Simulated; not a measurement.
Cf49+, 49 electrons, occupied as [Kr] 4d10 4f3. Method: scalar-relativistic Kohn-Sham, PBE, spin-unpolarised, spherical densities, point nucleus; computed with a radial shooting solver on a logarithmic mesh with Libxc functionals.

Normalised radial functions P(r) = r R(r), r in bohr:

r             3d
0.001845  0.0007
0.002384  0.0014
0.003079  0.0027
0.003946  0.0052
0.005097  0.0101
0.006584  0.0195
0.008505  0.0373
0.01099   0.0707
0.01419   0.1315
0.01833   0.2389
0.02368   0.4199
0.03059   0.7072
0.03951   1.1271
0.05104   1.6734
0.06593   2.2716
0.08517   2.7548
0.11      2.8991
0.1421    2.5533
0.1836    1.7988
0.2352    0.9826
0.3039    0.3730
0.3925    0.0910
0.5071    0.0126
0.655     0.0009
0.8461    0.0000
1.093     0.0000
1.412     0.0000

3d: eigenvalue -6554.1 eV, 0 radial nodes, <r> = 0.127 bohr, 90 % of the charge inside 0.195 bohr.

Time and hardware: the calculation behind this took 0.12 s on one thread (processor not recorded).
